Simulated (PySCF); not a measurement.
Structure from 2D NMR

Compound of formula C9H9N. Correlations simulated from computed shifts and the bond graph:

HSQC (one-bond C–H):
```
  δH     δC
7.96  130.3
7.50  131.0
7.43  114.5
7.31  125.8
7.11  138.5
6.74  106.0
3.58   31.4
```

COSY cross peaks (H two or three bonds apart, from the bond graph; peaks can be absent where the dihedral angle is near 90°):
```
  δH    δH
7.96  7.31
7.50  7.43
7.50  7.31
7.11  6.74
```

HMBC (two and three bonds, from the bond graph):
```
  δH                                 δC
7.96  144.4, 134.4, 131.0, 125.8, 106.0
7.50         144.4, 130.3, 125.8, 114.5
7.43         144.4, 134.4, 131.0, 125.8
7.31         134.4, 131.0, 130.3, 114.5
7.11          144.4, 134.4, 106.0, 31.4
6.74         144.4, 138.5, 134.4, 130.3
3.58                       144.4, 138.5
```

Carbons without hydrogens: δ 144.4, 134.4.

All values are calculated (PySCF 2.14.0 with density-fitted response routines): σ from GIAO-HF/pcSseg-1, geometry: PBE0-D3(BJ)/def2-SVP. No solvent, one computed conformer, non-relativistic Hamiltonian, fast rotation and ring inversion assumed for equivalent nuclei.

Shifts are taken against calculated references (same method and geometry level): TMS for ¹H (σ = 31.69 ppm), ¹³C (σ = 190.85 ppm).

Exchangeable hydrogens are left out of these lists.

Work out the connectivity.

Answers

1-methylindole (C1=CC=C2C=CN(C)C2=C1).

Atom-mapped SMILES (the numbers label the heavy atoms): `[CH3:1][n:2]1[cH:3][cH:4][c:5]2[cH:6][cH:7][cH:8][cH:9][c:10]12`; H(Xn) means a hydrogen on atom n.

δC 144.4 is C10, a ring-fusion aromatic carbon. δC 138.5 is C3, an aromatic CH next to a ring nitrogen (δH 7.11). δC 134.4 is C5, a ring-fusion aromatic carbon. δC 131.0 is C8, an aromatic CH (δH 7.50). δC 130.3 is C6, an aromatic CH (δH 7.96). δC 125.8 is C7, an aromatic CH (δH 7.31). δC 114.5 is C9, an aromatic CH (δH 7.43). δC 106.0 is C4, an aromatic CH (δH 6.74). δC 31.4 is C1, a methyl carbon bonded to N (δH 3.58). HMBC from δH 7.96 reaches the proton-free carbons C10, C5. HMBC from δH 7.50 reaches the proton-free carbon C10. HMBC from δH 7.43 reaches the proton-free carbons C10, C5. HMBC from δH 7.31 reaches the proton-free carbon C5. COSY links 7.96–7.31, 7.50–7.43, 7.50–7.31, 7.11–6.74.

This is the structure that produced the data.

Shifts are as computed. Against solution values, carbons near 30 ppm lie about -0 ppm off and those near 130 ppm about +7 ppm. Of 1211 compounds with measured shifts, 218 miss one by over three times the rms of a fit or turn the order of signals round; such compounds aren't used in these exercises.

Time and hardware: the HF/pcSseg-1 NMR shielding run behind this (19 atoms in its input) needed 24 s (wall time) on one thread (processor not recorded).
